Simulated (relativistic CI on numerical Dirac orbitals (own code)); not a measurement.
Radial Dirac CI calculation of Lv.

Command:

```sh
python run_levels.py task.json out
```

Input:

```
atom Lv  Z=116  charge=0  electrons=116
nucleus A=293  rms_radius_fm=6.1226
hamiltonian dirac-coulomb  breit=on  qed=on  c_scale=1
orbitals kli  potential=per-configuration
slater_scale 1
correlation none
mixing on
grid step=0.0125 r_max=80.9
scf mixing=0.4 start=green max_iterations=61 tolerance=2e-08 node_fill=0.05
configurations
  [Rn] 5f14 6d10 7s2 7p4
end
```

Output:

```
SCF 1: [Rn] 5f14 6d10 7s2 7p4
 iter      energy (Ha)   residual   last orbital (Ha)
    1    -52170.071772   3.05e+00     -0.33063
    2    -52199.441917   1.49e+00     -0.20577
    3    -52205.020247   6.29e-01     -0.22708
    4    -52206.251987   6.85e-02     -0.25011
    5    -52206.277554   1.07e-02     -0.24151
    6    -52206.284292   1.69e-02     -0.24726
    7    -52206.281487   2.18e-03     -0.24374
    8    -52206.282117   5.08e-04     -0.24410
    9    -52206.282033   7.12e-05     -0.24399
   10    -52206.282040   6.69e-07     -0.24402
   11    -52206.282040   3.85e-07     -0.24401
   12    -52206.282040   9.02e-09     -0.24401
orbital energies (Ha): 6s -6.9763  6p1/2 -5.3545  6p3/2 -3.0719  6d3/2 -1.1534  6d5/2 -0.9520  7s -0.8618  7p1/2 -0.4774  7p3/2 -0.2440
configuration averages (Ha): Dirac-Coulomb, Breit, QED
  7p4                         -52206.282040   92.091423   64.570546
levels: no., configuration, term, J, E (cm-1), weight
   1 7p4                    3P   2                0.0  0.72
   2 7p4                    1S   0             9696.8  0.60
   3 7p4                    3P   1            54336.9  1.00
   4 7p4                    1D   2            59059.1  0.72
   5 7p4                    3P   0           124248.5  0.60
lowest total energy -52049.799971 Ha
end: converged
```

Against the reference input this run has: end of the grid at 80.9 bohr. The reference run ends at -52049.799971 Ha with Breit and QED terms. The iteration limit was 61 against 150. The change (end of the grid at 80.9 bohr) leaves the energy and the levels as they were.

With so few configurations and no correlation, terms lie too far apart (by 10 to 50 % or more near neutrality), their order can be wrong, and levels of other configurations are missing.
